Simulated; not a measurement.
Consider the formal exchange of groups at a C–S bond: `O=CSC=S` + `[CH3][ZnH]` → `O=C[CH2][ZnH]` + `S=CS`.

Isolated molecules relaxed with PBE0-D4/def2-TZVP; ΔE leaves out vibrations. CBS: MP2 limit from def2 TZ/QZ plus the TZ coupled-cluster correction, frozen cores. Functionals use def2-TZVPP. B3LYP here is the variant with VWN-RPA as its local correlation; programs differ in this. Scalar relativity is left out up to krypton. Each species was taken in one conformer, which may not be the lowest.

Task: Is it downhill or uphill in electronic energy at CCSD(T)/CBS, and by how much? (Best estimate.)

Result: the program gave: Downhill: ΔE = -0.07 eV.

Task: What do these levels give: PBE0-D4, ωB97X-V, B2PLYP, r2SCAN, B3LYP, HF/def2-TZVPP, SCS-MP2/def2-TZVPP, CCSD/def2-TZVPP, MP2/def2-QZVPP, SCS-MP2/def2-QZVPP, MP2/CBS(def2), CCSD/CBS(def2)? (An estimate is asked.)

Result: the program gave: PBE0-D4 -0.07, ωB97X-V -0.09, B2PLYP -0.06, r2SCAN -0.02, B3LYP -0.07, HF/def2-TZVPP -0.27, SCS-MP2/def2-TZVPP -0.08, CCSD/def2-TZVPP -0.14, MP2/def2-QZVPP -0.05, SCS-MP2/def2-QZVPP -0.07, MP2/CBS(def2) -0.04, CCSD/CBS(def2) -0.12 eV.

Largest T1 diagnostic among the species: 0.019.

In def2-TZVPP, CCSD(T) changes the Hartree–Fock value by +0.18 eV (the triples alone add +0.05 eV) and MP2 changes it by +0.21 eV. From PBE to PBE0 (25 % exact exchange), in def2-TZVPP and without D4, ΔE moves by −0.08 eV.

Wall-clock times of runs on species here (5 to 8 atoms): PBE0-D4/def2-TZVPP single point (4 runs), 1 to 3.8 s each on 2 to 4 threads; CCSD(T)/def2-TZVPP single point (2 runs), 10 to 98 s each on 2 threads. They ran on various AMD EPYC and Arm Neoverse processors. The hosts were shared with other jobs. The program was a development build.
